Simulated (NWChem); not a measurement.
System: CH₈AlP; SMILES of its parts P.[CH3][AlH2]

NWChem input:

```
start job
memory heap 200 mb stack 900 mb global 1100 mb
geometry units angstroms noautosym nocenter noautoz
  Al    -0.818981     0.828127    -0.101805
  H     -1.777570     0.794297     1.186905
  H     -1.494731     0.511922    -1.524584
  C      0.837730     1.903546    -0.040568
  H      0.586555     2.970325    -0.177756
  H      1.550620     1.644919    -0.841097
  H      1.365816     1.828645     0.924563
  P      0.087012    -1.538825     0.239258
  H      0.779947    -1.871641     1.431891
  H      1.003344    -2.091984    -0.692220
  H     -0.862139    -2.591979     0.248641
end
basis spherical
  * library def2-svp
end
dft
  xc b3lyp
  iterations 150
end
property
  response 1 0.0773
end
task dft property
```

Structure relaxed at the PBE0/def2-SVP level. B3LYP is NWChem's, with the RPA form of VWN correlation.

Field at 589 nm.

Q: Predict the main results of this run. (B3LYP/def2-SVP.) Quantities: isotropic polarisability (bohr³); anisotropy (bohr³).

A: The isotropic polarisability (bohr³) is 66.3 and the anisotropy (bohr³) is 13.4.
